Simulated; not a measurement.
The erbium ion Er3+, 65 electrons, occupied as [Kr] 4d10 4f11.5 5s2 5p5.5 (fractional occupations, a model configuration). Method: scalar-relativistic Kohn-Sham, revPBE, spin-unpolarised, spherical densities, finite nucleus; Fermi nuclear charge, rms radius 5.2516 fm; computed with a radial shooting solver on a logarithmic mesh with Libxc functionals.

Unscreened Slater integrals over Kohn-Sham orbitals (cm^-1).

integral,value
"F0(4f,4f)",262930
"F2(4f,4f)",122700
"F4(4f,4f)",76538
"F6(4f,4f)",54939
"F0(4f,5p)",164610
"F2(4f,5p)",56136
"G2(4f,5p)",29644
"G4(4f,5p)",22728
"F0(4f,5s)",185520
"G3(4f,5s)",34751
"F0(4f,4d)",295060
"F2(4f,4d)",139870
"F4(4f,4d)",88928
"G1(4f,4d)",163820
"G3(4f,4d)",102780
"G5(4f,4d)",72641
"F0(5p,5p)",137290
"F2(5p,5p)",74146
"F0(5p,5s)",147070
"G1(5p,5s)",98217
"F0(5p,4d)",172310
"F2(5p,4d)",46871
"G1(5p,4d)",12760
"G3(5p,4d)",12435
"F0(5s,5s)",159960
"F0(5s,4d)",196450
"G2(5s,4d)",20126
"F0(4d,4d)",338990
"F2(4d,4d)",172130
"F4(4d,4d)",115130

Derived for the open shells (J is the average intra-shell exchange parameter used in DFT+U). 4f: F4/F2 = 0.624, F6/F2 = 0.448, J = (286 F2 + 195 F4 + 250 F6)/6435 = 9907 cm^-1. 5p: J = F2/5 = 14830 cm^-1.

The calculation behind this needed 0.16 s (wall time) on one thread (processor not recorded).
